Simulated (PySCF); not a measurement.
One of the candidates below gave these computed data.

All candidates are C7H19NSi.

| technique | computed result |
| --- | --- |
| Rotational structure | rotational constants A, B, C: 1.878, 0.798, 0.733 GHz [PBE0-D3(BJ)/def2-SVP] |
| 1H NMR | chemical shifts (computed TMS as zero) by class: 4.42 (1 H), 4.26 (1 H), 2.50 (6 H), 1.76 (1 H), 1.05 (3 H), 0.87 (1 H), 0.87 (3 H), 0.84 (3 H) ppm [GIAO B3LYP/pcSseg-1] |
| Dipole | 0.82 D [B3LYP/pcSseg-1] |
| 13C NMR | chemical shifts (computed TMS as zero) by class: 41.0 (2 C), 29.1 (1 C), 25.8 (1 C), 24.2 (1 C), 18.1 (1 C), 6.0 (1 C) ppm [GIAO B3LYP/pcSseg-1] |
| NMR, other nuclei | isotropic shieldings of nuclei other than C and H, by class: 244 (1 N), 354 (1 Si) ppm [GIAO B3LYP/pcSseg-1] |

Electronic properties: PySCF, gas phase, density fitting. Levels stand in brackets. Isolated species at its PBE0-D3(BJ)/def2-SVP geometry (one conformer only). Each NMR value is the plain mean over a class of atoms that symmetry, rotation or inversion makes alike.

Question: Which candidate is it?
A. `CC[C@@H](C)N([SiH3])C(C)C`
B. `CC(C)[Si@@H](N)C(C)(C)C`
C. `C[SiH2]N(C(C)C)C(C)C`
D. `CC(C)C[C@H](C)CN[SiH3]`
E. `CC(C)[C@H](C)[SiH2]N(C)C`

Answer: E. It is `CC(C)[C@H](C)[SiH2]N(C)C`. Numbering: `[CH3:1][CH:2]([CH3:3])[C@H:4]([CH3:5])[SiH2:6][N:7]([CH3:8])[CH3:9]`. Its formula, C7H19NSi, gives 0 degrees of unsaturation, so no ring and no π bond. 7 carbons fall into 6 classes; from least to most shielded: N-methyl carbon [C8/C9] (41.0 ppm, 2 C, up to 4.7 ppm apart in this geometry), sp3 CH carbon [C2] (29.1 ppm), sp3 carbon bound to silicon [C4] (25.8 ppm), methyl carbon [C3] (24.2 ppm), methyl carbon [C1] (18.1 ppm), methyl carbon [C5] (6.0 ppm). Hydrogen classes from least to most shielded: 1 H on an SiH2 silicon, Si6 (4.42 ppm), 1 H on an SiH2 silicon, Si6 (4.26 ppm), 6 H on 2 N-methyl carbons, C8/C9 (2.50 ppm, a mean of values up to 0.6 ppm apart in this geometry), 1 H on an sp3 CH carbon, C2 (1.76 ppm), 3 H on a methyl carbon, C3 (1.05 ppm, a mean of values up to 0.5 ppm apart in this geometry), 1 H on an sp3 carbon bound to silicon, C4 (0.87 ppm), 3 H on a methyl carbon, C1 (0.87 ppm), 3 H on a methyl carbon, C5 (0.84 ppm, a mean of values up to 0.6 ppm apart in this geometry). The other shieldings belong to: 244 ppm, silicon-bound nitrogen [N7]; 354 ppm, SiH2 silicon [Si6]. The optimised geometry has point group C1 and is an asymmetric top.

The others, at the same levels:
- `CC[C@@H](C)N([SiH3])C(C)C` fails: it has 7 carbon classes against 6; its computed 13C shifts are 53.9 (1 C), 50.2 (1 C), 31.9 (1 C), 27.5 (1 C), 23.8 (1 C), 23.5 (1 C), 14.6 (1 C) ppm, 1H shifts are 4.48 (3 H), 2.98 (1 H), 2.41 (1 H), 1.48 (1 H), 1.12 (3 H), 1.11 (1 H), 1.11 (3 H), 1.02 (3 H), 0.96 (3 H) ppm and rotational constant A is 1.337 GHz (against 1.878 GHz).
- `CC(C)C[C@H](C)CN[SiH3]` fails: it has 7 carbon classes against 6; its computed 13C shifts are 56.6 (1 C), 47.5 (1 C), 39.0 (1 C), 28.3 (1 C), 27.0 (1 C), 21.7 (1 C), 16.5 (1 C) ppm, 1H shifts are 4.54 (3 H), 2.94 (1 H), 1.88 (1 H), 1.54 (1 H), 1.06 (1 H), 0.99 (3 H), 0.94 (3 H), 0.86 (3 H), 0.77 (1 H), 0.77 (1 H), -0.78 (1 H) ppm and rotational constant A is 3.613 GHz (against 1.878 GHz).
- `CC(C)[Si@@H](N)C(C)(C)C` fails: it has 5 carbon classes against 6; its computed 13C shifts are 27.7 (3 C), 22.5 (1 C), 20.0 (1 C), 19.7 (1 C), 14.4 (1 C) ppm, 1H shifts are 4.30 (1 H), 1.09 (3 H), 1.08 (3 H), 0.96 (9 H), 0.72 (1 H), -0.11 (2 H) ppm and smallest rotational constant is 0.829 GHz (against 0.733 GHz).
- `C[SiH2]N(C(C)C)C(C)C` fails: it has 3 carbon classes against 6; its computed 13C shifts are 49.0 (2 C), 25.8 (4 C), 0.4 (1 C) ppm, 1H shifts are 4.62 (2 H), 2.83 (2 H), 1.10 (12 H), 0.10 (3 H) ppm and rotational constant A is 1.325 GHz (against 1.878 GHz).

Each candidate is one conformer, not necessarily the lowest. Dipoles, sizes and rotational constants follow the conformer. The torsions of the flexible species, by atom-mapped SMILES:
- `[CH3:1][CH:2]([CH3:3])[C@H:4]([CH3:5])[SiH2:6][N:7]([CH3:8])[CH3:9]`: C1–C2–C4–C5 58°, C2–C4–Si6–N7 -47°, C4–Si6–N7–C8 145°
- `[CH3:1][CH2:2][C@@H:3]([CH3:4])[N:5]([SiH3:6])[CH:7]([CH3:8])[CH3:9]`: C1–C2–C3–C4 177°, C2–C3–N5–Si6 -69°, C3–N5–C7–C8 -67°
- `[CH3:1][CH:2]([CH3:3])[CH2:4][C@H:5]([CH3:6])[CH2:7][NH:8][SiH3:9]`: C1–C2–C4–C5 -58°, C2–C4–C5–C6 -58°, C4–C5–C7–N8 -174°, C5–C7–N8–Si9 -143°
- `[CH3:1][CH:2]([CH3:3])[Si@@H:4]([NH2:5])[C:6]([CH3:7])([CH3:8])[CH3:9]`: C1–C2–Si4–N5 -44°, C2–Si4–C6–C7 -55°, H–N5–Si4–C2 -39°, H–N5–Si4–C2 -174°
- `[CH3:1][SiH2:2][N:3]([CH:4]([CH3:5])[CH3:6])[CH:7]([CH3:8])[CH3:9]`: C1–Si2–N3–C4 102°, Si2–N3–C4–C5 71°, Si2–N3–C7–C8 -121°

Wall times with 28 atoms in the input: B3LYP/pcSseg-1 NMR shielding (5 runs), 62 s to 2.8 min each; PBE0-D3(BJ)/def2-SVP geometry optimisation (5 runs), 4.2 to 21 min each. They ran on one thread of various Arm Neoverse and Intel Xeon processors. This isn't a like-for-like benchmark. The hosts were shared with other jobs.
